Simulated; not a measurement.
`[CH3][Al]([OH])[CH2]Cl` + `BO[CH2][AlH2]` → `[CH3][Al]([AlH2])[CH2]Cl` + `BOCO`  (redistribution)

Isolated molecules relaxed with PBE0-D4/def2-TZVP; ΔE leaves out vibrations. CCSD(T)/CBS is the MP2 limit (def2-TZVPP, def2-QZVPP) plus CCSD(T) − MP2 in def2-TZVPP, frozen cores. Functionals use def2-TZVPP. B3LYP here is the variant with VWN-RPA as its local correlation; programs differ in this. One conformer a species, not always the lowest. Close contacts that the SMILES don't draw, and that count in the energies: Cl···Al 2.60 Å in `[CH3][Al]([OH])[CH2]Cl`; Cl···Al 2.50 Å in `[CH3][Al]([AlH2])[CH2]Cl`.

(1) Is it downhill or uphill in electronic energy at CCSD(T)/CBS, and by how much? (Best estimate.)

(2) What do these levels give: PBE-D4, ωB97X-V, B2PLYP, PBE, r2SCAN, B3LYP, MP2/def2-TZVPP, CCSD(T)/def2-TZVPP, HF/def2-QZVPP, MP2/def2-QZVPP, HF/CBS(def2), CCSD/CBS(def2)? (An estimate is asked.)

Largest T1 diagnostic among the species: 0.014.

## Answers

(1) Computed: Uphill: ΔE = +166.8 kJ/mol.

(2) The calculation gave: PBE-D4 147.8, ωB97X-V 159.3, B2PLYP 172.3, PBE 147.4, r2SCAN 165.8, B3LYP 169.1, MP2/def2-TZVPP 176.2, CCSD(T)/def2-TZVPP 160.9, HF/def2-QZVPP 160.4, MP2/def2-QZVPP 180.4, HF/CBS(def2) 160.7, CCSD/CBS(def2) 167.9 kJ/mol.

Wall-clock times of runs on species here (9 to 12 atoms): PBE-D4/def2-TZVPP single point (4 runs), 1.8 to 5.5 s each on 2 to 4 threads; PBE0-D4/def2-TZVP vibrational analysis (2 runs), 2 to 2.4 min each on 2 threads. They ran on various Arm Neoverse and Intel Xeon processors. The hosts were shared, and the program was a development build.
